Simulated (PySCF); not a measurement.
Here is a job for PySCF.
```python
from pyscf import gto, scf, mp

mol = gto.Mole()
mol.atom = '''
    C     3.360642    1.134120    0.156559
    O     2.629531    0.115883    0.789423
    C     2.221333   -0.941727   -0.098043
    C     1.253148   -0.538949   -1.140894
    O     0.001292   -0.064270   -0.881940
    C    -0.486887   -0.170923    0.436255
    C    -1.862978    0.482592    0.494992
    O    -2.830094   -0.449721    0.076098
    C    -4.121562    0.093475    0.001474
    H     4.261246    0.732733   -0.324647
    H     3.648771    1.835635    0.937381
    H     2.758903    1.654516   -0.597364
    H     3.109779   -1.362588   -0.587364
    H     1.800548   -1.688201    0.584001
    H     1.568556   -0.284215   -2.137164
    H     0.201098    0.323221    1.133347
    H    -0.590977   -1.225751    0.720673
    H    -1.871431    1.366322   -0.159982
    H    -2.074800    0.808660    1.525795
    H    -4.454279    0.465296    0.979395
    H    -4.166874    0.917907   -0.721024
    H    -4.778559   -0.710206   -0.323757
'''
mol.basis = '6-31g'
mol.charge = 0
mol.spin = 1
mol.verbose = 4
mol.build()

mf = scf.UHF(mol)
mf.kernel()

pt = mp.MP2(mf, frozen=9)
pt.kernel()
print('E(MP2) = %.10f' % pt.e_tot)
```

Problem. What does this run give for the number of basis functions, SCF-reference dipole moment, total energy, SCF-reference Mulliken (on the basis functions themselves) charges in atom order?

Solution. 
```
Property                                                                                                                                                                                                                                                                                            Value
--------------------------------------------------------------------------------  -----------------------------------------------------------------------------------------------------------------------------------------------------------------------------------------------------------------------
number of basis functions                                                                                                                                                                                                                                                                             107
SCF-reference dipole moment                                                                                                                                                                                                                                                                        1.55 D
total energy                                                                                                                                                                                                                                                                                 -459.9302 Eh
SCF-reference Mulliken (on the basis functions themselves) charges in atom order  C1 -0.13, O2 -0.68, C3 -0.08, C4 0.19, O5 -0.70, C6 0.00, C7 0.04, O8 -0.69, C9 -0.12, H10 0.14, H11 0.18, H12 0.15, H13 0.17, H14 0.20, H15 0.18, H16 0.20, H17 0.18, H18 0.17, H19 0.14, H20 0.14, H21 0.14, H22 0.18
```

These values belong to the state on which the SCF converged, which isn't shown to be the lowest.
